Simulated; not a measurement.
Polarisabilities and homonuclear dispersion coefficients (atomic units). Calculated with a radial shooting solver on a logarithmic mesh with Libxc functionals: non-relativistic Kohn-Sham, PBE, spin-unpolarised, spherical densities, point nucleus. Response by self-consistent Sternheimer equations with the Hartree and adiabatic LDA kernel. For heavy and open-shell atoms this level of theory can miss by tens of per cent. "Uncoupled" leaves out the induced potential. Quadrupole and octupole values are given only where no p, d or f shell is open. The Sternheimer factor gamma scales a distant field gradient at the nucleus by 1 - gamma.

Mo: configuration [Kr] 4d5 5s1; alpha1 (bohr^3) 91.44; alpha1, uncoupled 159.5; C6 986.5; recommended alpha1 87 +/- 6
He: configuration [He]; alpha1 (bohr^3) 1.593; alpha1, uncoupled 1.732; alpha2 (bohr^5) 3.417; alpha3 (bohr^7) 17.69; C6 1.744; C8 19.88; Sternheimer gamma 0.429; recommended alpha1 1.38375 +/- 2e-05
B2+: configuration [He] 2s1; alpha1 (bohr^3) 6.147; alpha1, uncoupled 8.094; alpha2 (bohr^5) 8.045; alpha3 (bohr^7) 35.69; C6 7.831; C8 79.79; Sternheimer gamma 0.350
Cl: configuration [Ne] 3s2 3p5; alpha1 (bohr^3) 15.83; alpha1, uncoupled 23.69; C6 100.3; recommended alpha1 14.6 +/- 0.1
Br+: configuration [Ar] 3d10 4s2 4p4; alpha1 (bohr^3) 12.91; alpha1, uncoupled 20.20; C6 80.90
Ge3+: configuration [Ar] 3d10 4s1; alpha1 (bohr^3) 5.918; alpha1, uncoupled 8.245; alpha2 (bohr^5) 12.32; alpha3 (bohr^7) 55.41; C6 14.28; C8 189.4; Sternheimer gamma -6.83
Mg+: configuration [Ne] 3s1; alpha1 (bohr^3) 30.48; alpha1, uncoupled 37.94; alpha2 (bohr^5) 182.4; alpha3 (bohr^7) 2086; C6 126.1; C8 4779; Sternheimer gamma -2.25

Recommended values: Schwerdtfeger and Nagle, table of static dipole polarisabilities (2023 update), measured or computed.

Beside tabulated values, note that relativity, absent from the non-relativistic runs, is large for the heavy elements, and spin-unpolarised runs miss the spin-polarisation part of the exchange energy of open shells.

Run times: 7 timed runs behind this needed 0.05 to 0.52 s of wall time each (median 0.22 s), on one thread (processor not recorded).
